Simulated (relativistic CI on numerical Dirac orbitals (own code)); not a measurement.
**Sensitivity of the levels of Lv65+ to α and to the nuclear radius**

Computed by Dirac-Coulomb-Breit CI, orbitals from a KLI potential per configuration, derivatives by finite differences, unscaled Slater integrals, QED left out (own radial code, finite nucleus).

Configurations in the expansion (outside the closed core [Ar] 3d10 4p6 4d10): 4s²4f⁵, 4s²4f⁴5s, 4s²4f³5s², 4s4f⁴5s², 4f⁵5s². Levels of other configurations are missing.

With x = (α/α₀)² − 1 an excitation energy changes as ω = ω₀ + qx; K = 2q/ω₀ is the relative enhancement. Terms are leading LS components, so labels can repeat. The field-shift factor is F = δν/δ⟨r²⟩ for the transition from the lowest level.

Lowest level 4s²4f⁵ ⁴G°5/2.

| Level | ω₀ (cm⁻¹) | q (cm⁻¹) | K | F (GHz/fm²) |
| --- | --- | --- | --- | --- |
| 4s²4f⁵ ⁴G°7/2 | 371580 | 388400 | 2.09 | 197 |
| 4s²4f⁵ ⁶H°5/2 | 387647 | 387900 | 2 | 198 |
| 4s²4f⁵ ⁴F°3/2 | 396976 | 387300 | 1.95 | 199 |
| 4s²4f⁵ ²L°15/2 | 419792 | 369400 | 1.76 | 197 |
| 4s²4f⁵ ⁴D°1/2 | 421560 | 389700 | 1.85 | 203 |
| 4s²4f⁵ ²H°9/2 | 439985 | 387300 | 1.76 | 205 |
| 4s²4f⁵ ²I°11/2 | 453349 | 382100 | 1.69 | 204 |
| 4s²4f⁵ ²K°13/2 | 460773 | 380900 | 1.65 | 205 |
| 4s²4f⁵ ²G°7/2 | 490257 | 399700 | 1.63 | 214 |
| 4s²4f⁵ ²H°9/2 | 519488 | 396300 | 1.53 | 216 |
| 4s²4f⁵ ²D°5/2 | 539085 | 391000 | 1.45 | 215 |
| 4s²4f⁵ ²H°11/2 | 555703 | 394400 | 1.42 | 219 |
| 4s²4f⁵ ⁴P°3/2 | 564070 | 387500 | 1.37 | 216 |

At this charge energies of transitions that change n are usually good to better than 1 %, and those within a shell (Δn = 0) to a few per cent.
